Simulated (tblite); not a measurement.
C5H11PSSi.
Cartesian coordinates in Å at the GFN2-xTB level; atoms count from 1:
```
atom  x, y, z in Å
C1    -2.5135    0.2889    1.2133
C2    -2.2096   -0.1233   -0.0055
C3    -1.3941   -1.3322   -0.2874
P4     0.4098   -0.9652   -0.5702
S5     1.5443   -2.4473   -1.1038
C6     0.6416    0.7550   -1.1013
C7     0.9290    0.4823    0.3987
Si8    2.7109    0.6259    1.0156
H9    -3.0995    1.1753    1.3852
H10   -2.1947   -0.2517    2.0900
H11   -2.5447    0.4331   -0.8708
H12   -1.4105   -2.0420    0.5461
H13   -1.7278   -1.8511   -1.1915
H14    1.5079    0.9476   -1.7224
H15   -0.2012    1.3921   -1.3351
H16    0.1662    0.8796    1.0619
H17    3.0066    2.0599    1.0662
H18    2.7577    0.0269    2.3483
H19    3.6118   -0.0445    0.0856
```

Calculated harmonic vibrations of the isolated species, GFN2-xTB (tblite), most abundant isotopes, no scaling. Errors from tens to a few hundred cm⁻¹ against measured bands are possible. Modes of hydrogen on silicon can be 10 to 20 % off. One conformer, not necessarily the lowest.

Harmonic wavenumbers (cm⁻¹): 36.3, 68.3, 69.2, 95.6, 116.0, 149.4, 183.0, 217.6, 272.8, 282.7, 413.1, 487.9, 528.4, 563.1, 627.3, 645.4, 719.0, 747.5, 757.8, 777.1, 782.0, 791.4, 813.4, 821.6, 898.3, 922.2, 952.0, 989.1, 1012.0, 1021.4, 1039.4, 1093.3, 1161.8, 1177.8, 1194.0, 1286.6, 1394.4, 1399.4, 1425.6, 1697.0, 2258.0, 2284.3, 2319.8, 2928.9, 2935.5, 2992.3, 3035.8, 3050.7, 3061.1, 3099.2, 3131.7.

A = 1381, B = 945.7, C = 644.9 MHz; mass 162.009 u (most abundant isotopes); point group C1, symmetry number 1.

Problem. Zero-point energy?

Solution. Half the sum of the wavenumbers: 30364 cm⁻¹ = 86.81 kcal/mol.

Problem. Give the ideal-gas entropy at 298.15 K and 1 bar in the rigid-rotor, harmonic-oscillator model (classical rotation).

Solution. Translation 41.18, rotation 30.32, vibration 36.94: S = 108.4 cal/(mol K).

Problem. And Cp and H(298.15 K) − H(0)?

Solution. Cp = 43.54 cal/(mol K), of which vibrations give 35.60 (their classical limit is 51 R = 101.3); H(298.15 K) − H(0) = 7.93 kcal/mol without the zero-point energy, 5.56 from vibrations.

Problem. How do the functions run with temperature in this model?

Solution. 
```
T (K)  S (cal/(mol K))  Cp (cal/(mol K))  H − H(0) (kcal/mol)  G − H(0) (kcal/mol)  ln q(vib)
  100             75.2              21.9                 1.51                -6.01       2.61
  200             93.5              32.3                 4.21               -14.48       6.06
  300            108.7              43.8                 8.01               -24.61       9.27
  500            135.7              62.1                18.73               -49.12      15.39
  800            168.8              78.3                40.02               -94.99      23.82
 1000            187.0              85.1                56.40              -130.61      28.90
```

q(vib) and H(0) count from the zero-point level.

Problem. Blend soft modes into free rotors: weight 1/[1 + (100 cm⁻¹/ν̃)⁴] for the oscillator and the rest for a rotor with moment μB/(μ + B), μ = h/(8π²ν), B = 10⁻⁴⁴ kg m². What vibrational entropy results?

Solution. 33.27 cal/(mol K) in place of 36.94, which changes −T·S at 298.15 K by +1.09 kcal/mol.

Hindered rotation and anharmonicity are outside this model. Other conformers, if any are populated, would add a mixing term that is left out. The structure is chiral; the term R ln 2 for an equal mix with its mirror image is left out.
